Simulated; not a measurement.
Reaction (atomization): `COC(=O)C(F)(F)F` → 3 C• + 3 F• + 3 H• + 2 O•

Gas-phase electronic energies from the program, PBE0-D4/def2-TZVP geometries. CBS: MP2 limit from def2 TZ/QZ plus the TZ coupled-cluster correction, frozen cores. This one scheme is used for every species, atoms too. DFT in def2-TZVPP. No spin–orbit coupling; open shells (•) take unrestricted orbitals. Spin–orbit coupling would lower the free atoms: a little for C, F, O.

```json
{"level": "r2SCAN0", "ΔE (eV)": "47.31"}
{"level": "SCS-MP2/def2-QZVPP", "ΔE (eV)": "48.93"}
```

(1) What does CCSD(T)/CBS give? (Estimate.)

Largest T1 diagnostic among the species: 0.014.

## Answers

(1) The program gave: +48.47 eV. The listed levels differ from it by -1.16, 0.46 eV.

Leaving LDA and LC-ωPBE aside and taking each functional with its dispersion term where it has one, the values, not all of them listed here, spread over 5.24 eV, from BHLYP-D4 to PBE-D4. LDA lies +8.09 eV from PBE without D4, its usual overbinding. From r2SCAN to r2SCAN0 (25 % exact exchange), in def2-TZVPP and without D4, ΔE moves by −1.64 eV: exact exchange takes away binding that semilocal exchange gives to molecules. The D4 term adds +0.34 eV with B3LYP and +0.18 eV with PBE0; it sums over pairs of atoms, weighted by their polarisabilities, and B3LYP, whose exchange is more repulsive, gets the larger term.

B3LYP here is the variant with VWN-RPA as its local correlation; programs differ in this.

For atomizations the MP2-based limit and the directly extrapolated one differ by several kJ/mol either way, and by 10 to 25 for some Ge, Se and Sn compounds, so smaller differences from it don't rank the levels.

Wall-clock times of runs on species here (11 atoms): PBE-D4/def2-TZVPP single point, 1.8 s; BHLYP-D4/def2-TZVPP single point, 1.9 s; LC-wPBE/def2-TZVPP single point, 2.3 s; MP2/def2-QZVPP single point, 3.1 s; PBE0-D4/def2-TZVP relaxation, 14 s; PBE0-D4/def2-TZVP vibrational analysis, 95 s. They ran on one NVIDIA H100 GPU, with 2 threads of AMD EPYC 7R13. The hosts and some GPUs were shared, so the times are rough. The program was a development build.
